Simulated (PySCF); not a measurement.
Computed structure and properties of Ra(HCS2)2

System: Ra(HCS2)2 (singlet); start: template (D2d). Method: PySCF 2.14.0, RKS B3LYP, Ra CRENBL with ECP78, S def2-SVP, C def2-SVP, H def2-SVP; non-relativistic Hamiltonian with scalar-relativistic core potentials where named; density fitting; no spin-orbit coupling.

Input of the relaxation:

```python
mol = gto.M(atom='''
Ra     0.00000    -0.00000     0.00000
S      1.04300     1.04300     2.87350
S     -1.04300    -1.04300     2.87350
C     -0.00000     0.00000     3.67350
H     -0.00000     0.00000     4.76350
S      1.04300    -1.04300    -2.87350
S     -1.04300     1.04300    -2.87350
C      0.00000    -0.00000    -3.67350
H      0.00000    -0.00000    -4.76350''',
    basis={'Ra': 'CRENBL', 'S': 'def2-SVP', 'C': 'def2-SVP', 'H': 'def2-SVP'},
    ecp={'Ra': 'CRENBL'},
    charge=0, spin=0)
mf = dft.RKS(mol, xc='B3LYP')
mf.grids.atom_grid = (50, 194)
mf = mf.density_fit()  # fitting sets: Ra AutoAux, S def2-universal-JKFIT, C def2-universal-JKFIT, H def2-universal-JKFIT
mf.conv_tol = 1e-08; mf.max_cycle = 55
mf.kernel(dm0)  # dm0: converged density of the start geometry
# quasi-Newton relaxation in Cartesian coordinates to a largest gradient under 0.00045 Eh/bohr, steps kept in the point group
```

Run from Python with OMP_NUM_THREADS=4; the lines above give its settings. Where DIIS fails, smearing, a level shift and second-order steps follow.
It took 38 s on 4 threads of Arm Neoverse V2, with other jobs on the host, from the converged density of the start.

Course of the relaxation:

| step | energy above end (eV) | largest force component within the symmetry (eV/Å) |
| --- | --- | --- |
| 0 | 0.2582 | 1.108 |
| 1 | 0.0879 | 0.597 |
| 2 | 0.0251 | 0.158 |
| 3 | 0.0135 | 0.095 |
| 4 | 0.0043 | 0.108 |
| 5 | 0.0007 | 0.057 |
| 6 | 0.0001 | 0.019 |
| 7 | 0.0000 | 0.002 |

Relaxed geometry (D2d):

```xyz
9

Ra    0.0000    0.0000    0.0000
S     1.0956    1.0956    2.7860
S    -1.0956   -1.0956    2.7860
C     0.0000    0.0000    3.4764
H     0.0000    0.0000    4.5783
S     1.0956   -1.0956   -2.7860
S    -1.0956    1.0956   -2.7860
C     0.0000    0.0000   -3.4764
H     0.0000    0.0000   -4.5783
```

| contact | Å |
| --- | --- |
| Ra1–S2 (HCS2) | 3.188 |
| Ra1–S6 (HCS2) | 3.188 |

On the finer grid (75, 302):

* HOMO: -6.35 eV
* LUMO: -2.16 eV
* Dipole about the centre of mass: 0.00 D
* Set of Mulliken populations of Ra1 outside the core potential: s 2.21, p 6.20, d 0.52
* D3(BJ) dispersion energy (not in the energies): -0.697 eV

```csv
atom,Mulliken (e),Löwdin (e),spin (e)
Ra1,1.07,0.42,0.00
S2,-0.27,0.00,0.00
S3,-0.27,0.00,0.00
C4,-0.09,-0.25,0.00
H5,0.11,0.03,0.00
S6,-0.27,0.00,0.00
S7,-0.27,0.00,0.00
C8,-0.09,-0.25,0.00
H9,0.11,0.03,0.00
```

On the grid (50, 194), as all that follows. Harmonic modes: a minimum within the noise of the softest modes; lowest -4 cm⁻¹ (negative: unstable), highest 3093 cm⁻¹, zero-point energy 0.965 eV.

Taking off one HCS2 (charge -1, singlet; the rest: singlet) in vacuum, both parts rigid, costs 6.55 eV; the small basis without counterpoise inflates it. Most of it is the attraction of opposite charges; other ways to part are cheaper, and one spin state was tried for the rest.

Rigid scan of HCS2 along the line from its metal:

| distance to the donors' midpoint (Å) | energy (eV) |
| --- | --- |
| 2.49 | 0.281 |
| 2.59 | 0.115 |
| 2.69 | 0.027 |
| 2.79 | 0.000 |
| 2.89 | 0.021 |
| 2.99 | 0.078 |
| 3.19 | 0.268 |
| 3.49 | 0.652 |
| 3.89 | 1.210 |
| 4.39 | 1.846 |

One start shape was tried, so this needn't be the lowest isomer.
